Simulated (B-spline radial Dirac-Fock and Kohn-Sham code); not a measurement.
Level of theory: relaxed Dirac-Fock hole states (ΔSCF) with Breit and QED corrections and a finite nucleus; an atomic code on a B-spline grid. Free neutral atoms.

Q: Order these X-ray lines by photon energy, lowest first.
A. Er Lγ2
B. Ho Lβ7
C. Re Lℓ
D. Gd Lγ2
E. Ba Lβ15
F. Lr Mβ

A: F (4498.2 eV), E (5155.7 eV), C (7595.9 eV), B (8013.7 eV), D (8069.7 eV), A (9387.0 eV).

Values without a named source are computed, but for edge energies of neutral atoms, which are taken from tables.
